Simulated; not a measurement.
Results of a calculation; reference values are marked as such.
The rutherfordium ion Rf5+, 99 electrons, occupied as [Rn] 5f13 (the NIST ground configuration). Level of theory: scalar-relativistic Kohn-Sham, BLYP, spin-polarised, spherical densities, finite nucleus; open shells are filled with parallel spins first (spin-orbit coupling, left out, can overturn this in heavy ions); Fermi nuclear charge, rms radius 5.95 fm (estimated from 0.836 A^(1/3) + 0.57 fm) (a radial shooting solver on a logarithmic mesh with Libxc functionals).

Normalised radial functions P(r) = r R(r), r in bohr:

```
   r/bohr * 5d down, o 6p up, + 6p down (the largest magnitude, 1.41, reaches the edge; | marks zero, & curves that meet)
 0.001783                             &
 0.002059                             &
 0.002378                             &
 0.002747                             &
 0.003172                             &
 0.003664                             *&
 0.004231                             *&
 0.004886                             *&
 0.005643                             *&
 0.006517                             *&
 0.007587                             *&
 0.008762                             * &
  0.01012                             * &
  0.01169                             |*&
   0.0135                             |* &
  0.01559                             |* &
    0.018                             | * &
  0.02079                             | * &
  0.02401                             |  *&
  0.02773                             |   &
  0.03202                             |  & *
  0.03698                             |  &  *
  0.04271                             | &     *
  0.04972                             &        *
  0.05742                            &|         *
  0.06632                          &  |          *
  0.07659                         &   |          *
  0.08845                        &    |         *
   0.1021                        &    |       *
    0.118                          &  |   *
   0.1362                            &|
   0.1573                      *      | &
   0.1817                 *           |    &
   0.2099              *              |      &
   0.2424              *              |      &
   0.2799                 *           |   &
   0.3258                        *    &
   0.3763                        &    |    *
   0.4346                    &        |             *
   0.5019                   &         |                     *
   0.5796                     &       |                          *
   0.6694                          &  |                          *
   0.7731                             |    &                  *
   0.8928                             |           &      *
    1.031                             |            *   &
    1.191                             |       *          &
    1.375                             |    *             &
    1.588                             | *             o+
    1.849                             |*          o+
    2.135                             *       o+
    2.466                             *    &
    2.848                             *  &
    3.289                             *&
    3.799                             &
    4.387                             &
```

5d down: eigenvalue -228.08 eV, 2 radial nodes at r = 0.132, 0.351 bohr, <r> = 0.686 bohr, 90 % of the charge inside 0.993 bohr. 6p up: eigenvalue -87.761 eV, 4 radial nodes at r = 0.0503, 0.143, 0.322, 0.705 bohr, <r> = 1.39 bohr, 90 % of the charge inside 1.98 bohr. 6p down: eigenvalue -87.401 eV, 4 radial nodes at r = 0.0503, 0.143, 0.322, 0.705 bohr, <r> = 1.39 bohr, 90 % of the charge inside 1.98 bohr.

Time and hardware: the calculation behind this took 0.33 s (wall time) on one thread (processor not recorded).
